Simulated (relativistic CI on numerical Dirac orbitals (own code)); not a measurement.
**Fr16+: computed level list**

These numbers are calculated, not measured: Dirac-Coulomb-Breit CI, KLI orbitals optimised for each configuration, a model potential for QED, unscaled Slater integrals (own radial code, finite nucleus).

Configurations in the expansion (outside the closed core [Kr] 4d10 4f14): 5s2 5p6 5d3, 5s2 5p6 5d2 5f, 5s2 5p5 5d4, 5s2 5p6 5d2 6s, 5s2 5p6 5d2 5g, 5s2 5p6 5d2 6p, 5s 5p6 5d4, 5s2 5p6 5d 5f 6s, 5s2 5p6 5d 6s 6p, 5s2 5p6 5d2 6d, 5s2 5p6 5d 5f2, 5s2 5p6 5f3, 5s2 5p6 5f2 6s, 5s2 5p6 5f2 5g, 5s2 5p6 5f2 6p, 5s2 5p6 5d 6s2, 5s2 5p6 5f 6s2, 5s2 5p6 5g 6s2, 5s2 5p6 6s2 6p, 5s2 5p6 5d 5f 6p, 5s2 5p6 5f 6s 6p, 5s2 5p6 5f 5g 6p, 5s2 5p6 5f 6p2, 5s2 5p6 5d 5g2, 5s2 5p6 5f 5g2, 5s2 5p6 5g2 6s, 5s2 5p6 5g3, 5s2 5p6 5g2 6p, 5s2 5p6 5d 6p2, 5s2 5p6 6s 6p2, 5s2 5p6 5g 6p2, 5s2 5p6 6p3. Double excitations out of closed p, d and f shells are left out; levels of such configurations are missing from the list, as are those of other unlisted configurations, and high levels can miss mixing partners. These lack a partner that the ground configuration has and come out too high: 5s2 5p6 5d2 6d.

The lowest level is 5s2 5p6 5d3 4F_3/2, with 57 % of that term; Hund's rules for 5s2 5p6 5d3 give 4F with J = 3/2, in agreement.

```
No.   Configuration  Term     J  E (cm⁻¹)    %  Next component (%)  Lifetime (s)
  1     5s2 5p6 5d3    4F   3/2         0   57               32 2D              
  2     5s2 5p6 5d3    4F   5/2     39744   87               11 2D      5.68e-04
  3     5s2 5p6 5d3    4P   3/2     50256   41               30 2P      6.52e-04
  4     5s2 5p6 5d3    4F   7/2     54892   49               40 2G      1.45e-02
  5     5s2 5p6 5d3    4P   1/2     57505   62               37 2P      1.74e-03
  6     5s2 5p6 5d3    2G   9/2     58389   43               37 2H      2.49e+00
  7     5s2 5p6 5d3    4P   5/2     86517   62               24 2D      1.68e-03
  8     5s2 5p6 5d3    4F   7/2     95618   49               47 2G      2.57e-04
  9     5s2 5p6 5d3    4F   9/2    101904   53               45 2H      4.53e-04
 10     5s2 5p6 5d3    4P   3/2    107552   41               40 2D      1.87e-04
 11     5s2 5p6 5d3    2P   1/2    111661   62               38 4P      3.11e-04
 12     5s2 5p6 5d3    2H  11/2    118843  100                          9.79e-04
 13     5s2 5p6 5d3    2D   5/2    119018   60               19 2F      4.36e-04
 14     5s2 5p6 5d3    2F   5/2    126315   45               38 2D      5.68e-04
 15     5s2 5p6 5d3    2F   7/2    131349   85               13 2G      7.01e-04
 16     5s2 5p6 5d3    2D   3/2    152163   49               40 2P      2.42e-04
 17     5s2 5p6 5d3    2G   9/2    155495   55               27 4F      1.95e-04
 18     5s2 5p6 5d3    2D   3/2    179766   75               18 2P      1.87e-04
 19     5s2 5p6 5d3    2D   5/2    193301   66               22 2F      1.21e-04
 20     5s2 5p5 5d4   4P°   3/2    650976   21              17 6D°      9.61e-10
 21  5s2 5p6 5d2 6s    4F   3/2    655888   81               17 2D      2.03e-07
 22  5s2 5p6 5d2 6s    4F   5/2    661206   47               31 2F      1.54e-07
 23     5s2 5p5 5d4   6D°   5/2    675189   42              16 4D°      9.39e-10
 24     5s2 5p5 5d4   6D°   7/2    685743   45              17 6F°      1.08e-09
 25  5s2 5p6 5d2 6s    4P   1/2    690097   64               21 2S      1.58e-07
 26     5s2 5p5 5d4   6D°   1/2    691498   34              31 4P°      2.10e-10
 27     5s2 5p5 5d4   6D°   9/2    691662   31              27 4F°      2.18e-09
 28     5s2 5p5 5d4   2D°   3/2    699277   26              25 4F°      7.44e-10
 29  5s2 5p6 5d2 6s    4F   7/2    705583   87               12 2F      1.76e-07
 30     5s2 5p5 5d4   2G°   7/2    708133   23              21 2F°      1.32e-09
```

Energies count from the lowest computed level; ° marks odd parity; lifetimes are radiative, by E1, M1, E2, M2, E3 decay to levels of this space only.

The mean weight of the leading LS term, summed over parents, in these 30 levels is 55 %, and that of the leading jj configuration (from the same eigenvectors) 88 %, so jj coupling describes them better and the LS labels are nominal.

At this charge energies of transitions that change n are usually good to better than 1 %, and those within a shell (Δn = 0) to a few per cent. Terms inside the open d or f shell come out 10 to 20 % too wide with unscaled integrals.

LS names give the leading component of a level, which can be under half, so a name can repeat, a term be missing and a line seem to break the LS rules.

Timing: the run behind this took 3.4 s on one thread of Arm Neoverse V2. The host was shared with other jobs.
